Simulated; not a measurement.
Reactions of C2H6F2OSi (`C[SiH](F)OCF`).

Isolated molecules relaxed with PBE0-D4/def2-TZVP; ΔE leaves out vibrations. CCSD(T)/CBS is the MP2 limit (def2-TZVPP, def2-QZVPP) plus CCSD(T) − MP2 in def2-TZVPP, frozen cores. Open shells (•) are unrestricted, without spin–orbit coupling. def2 core potentials past Kr. For In, Se outer-core shells are correlated without core-valence functions, which leaves a few kJ/mol of doubt a bond. Scalar relativity is left out up to krypton. One conformer a species, not always the lowest.

```csv
reaction,CCSD/CBS(def2) (eV),CCSD(T)/CBS(def2) (eV)
`C[SiH](F)OCF` + `C[NH][InH][OH]` → `C[N](C)[InH][OH]` + `FCO[SiH2]F`,0.85,0.84
`C[SiH](F)OCF` + `C[Se]CN` → `N[SiH](F)OCF` + `CC[Se]C`,-0.98,-0.95
`C[SiH](F)OCF` → `CC(O)(F)[SiH2]F`,1.74,1.70
`C[SiH](F)OCF` → `[O]CF`• + `C[SiH]F`•,5.41,5.48
```

Largest T1 diagnostic: 0.021, for `[O]CF`•.

Wall times of runs on species here: CCSD(T)/def2-TZVPP single point (10 runs), 2.5 s to 6.9 min each. They ran on 2 to 4 threads of various AMD EPYC and Arm Neoverse processors (where recorded), plus one NVIDIA H100 GPU for 2 of the runs. Some shared hosts and GPUs; development build.
